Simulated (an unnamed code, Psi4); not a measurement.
Conformational energy of oxalic acid, SMILES O=C(C(=O)O)O (C₂H₂O₄). Scanned: dihedral O3–C2–O1–H7; all other coordinates were relaxed at B3LYP-D3(BJ)/def2-SVP. Points at φ and −φ are mirror images.

Atom numbering (GFN2-xTB optimised geometry, Å):
```
8

O     -1.0107     0.8484    -1.1535
C     -0.7307     0.2481    -0.0078
O     -1.5016     0.1011     0.8968
C      0.7328    -0.2419     0.0106
O      1.0053    -0.8650     1.1459
O      1.5100    -0.0760    -0.8854
H     -1.9310     1.1610    -1.1720
H      1.9262    -1.1756     1.1654
```

PBE/def2-TZVP // B3LYP-D3(BJ)/def2-SVP (Psi4); PBE-D3(BJ)/def2-TZVP // B3LYP-D3(BJ)/def2-SVP (Psi4); B3LYP-D3(BJ)/def2-TZVP // B3LYP-D3(BJ)/def2-SVP (Psi4); CCSD(T)/cc-pVTZ = CCSD(T) on RHF/cc-pVTZ, frozen core // B3LYP-D3(BJ)/def2-SVP (unnamed code).

Energies relative to the lowest point of each profile, in kcal/mol; the last columns give the difference from CCSD(T):

| φ / ° | PBE/def2-TZVP | PBE-D3(BJ)/def2-TZVP | B3LYP-D3(BJ)/def2-TZVP | CCSD(T)/cc-pVTZ | PBE/def2-TZVP − CCSD(T)/cc-pVTZ | PBE-D3(BJ)/def2-TZVP − CCSD(T)/cc-pVTZ | B3LYP-D3(BJ)/def2-TZVP − CCSD(T)/cc-pVTZ |
|---|---|---|---|---|---|---|---|
| -150 | 3.0 | 3.0 | 2.8 | 2.9 | 0.2 | 0.2 | 0.0 |
| -120 | 9.8 | 9.8 | 9.1 | 9.1 | 0.7 | 0.7 | 0.0 |
| -90 | 13.9 | 14.0 | 12.8 | 12.8 | 1.2 | 1.2 | 0.1 |
| -60 | 11.0 | 11.1 | 10.2 | 10.2 | 0.9 | 1.0 | 0.1 |
| -30 | 4.9 | 5.0 | 4.5 | 4.4 | 0.5 | 0.6 | 0.1 |
| 0 | 2.0 | 2.1 | 1.7 | 1.6 | 0.4 | 0.5 | 0.1 |
| 30 | 4.9 | 5.0 | 4.5 | 4.4 | 0.5 | 0.6 | 0.1 |
| 60 | 11.0 | 11.1 | 10.2 | 10.2 | 0.9 | 1.0 | 0.1 |
| 90 | 13.9 | 14.0 | 12.8 | 12.8 | 1.2 | 1.2 | 0.1 |
| 120 | 9.8 | 9.8 | 9.1 | 9.1 | 0.7 | 0.7 | 0.0 |
| 150 | 3.0 | 3.0 | 2.8 | 2.9 | 0.2 | 0.2 | 0.0 |
| 180 | 0.0 | 0.0 | 0.0 | 0.0 | 0.0 | 0.0 | 0.0 |

PBE/def2-TZVP is furthest from CCSD(T)/cc-pVTZ at -90 (1.2 kcal/mol, above); its mean absolute difference over the points is 0.6 kcal/mol.

PBE-D3(BJ)/def2-TZVP is furthest from CCSD(T)/cc-pVTZ at -90 (1.2 kcal/mol, above); its mean absolute difference over the points is 0.7 kcal/mol.

B3LYP-D3(BJ)/def2-TZVP is furthest from CCSD(T)/cc-pVTZ at -60 (0.1 kcal/mol, above); its mean absolute difference over the points is 0.1 kcal/mol.
